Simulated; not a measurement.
Results of a calculation; reference values are marked as such.
All-electron atom: Db+ in [Rn] 5f13.5 6d1 7s2 7p1.5 (fractional occupations, a model configuration). Code: a radial shooting solver on a logarithmic mesh with Libxc functionals. Model: Dirac Kohn-Sham, PBEsol, spin-unpolarised, spherical densities, point nucleus; open shells fill j = l - 1/2 first.

Normalised radial functions P(r) = r R(r) (large component), r in bohr:

```
   r/bohr * 5f5/2, o 5f7/2 (the largest magnitude, 1.14, reaches the edge; | marks zero, & curves that meet)
 0.001743                             &
   0.0024                             &
 0.003332                             &
 0.004588                             &
 0.006369                             &
 0.008771                             &
  0.01208                             &
  0.01677                             &
  0.02309                             &
  0.03206                             &
  0.04415                             |&
  0.06128                             |  &
  0.08439                             |     &
   0.1172                             |         o*
   0.1613                             |             o*
   0.2222                             |             &
   0.3084                             |   *o
   0.4247                 *o          |
   0.5896   *o                        |
    0.812  &                          |
    1.127         o*                  |
    1.552                  o*         |
    2.155                         &   |
    2.968                            &|
    4.087                             &
    5.673                             &
    7.813                             &
    10.85                             &
```

5f5/2: eigenvalue -40.405 eV, 1 radial node at r = 0.335 bohr, <r> = 0.877 bohr, 90 % of the charge inside 1.36 bohr. 5f7/2: eigenvalue -37.002 eV, 1 radial node at r = 0.341 bohr, <r> = 0.901 bohr, 90 % of the charge inside 1.40 bohr.

The calculation behind this took 0.33 s of wall time on one thread (processor not recorded).
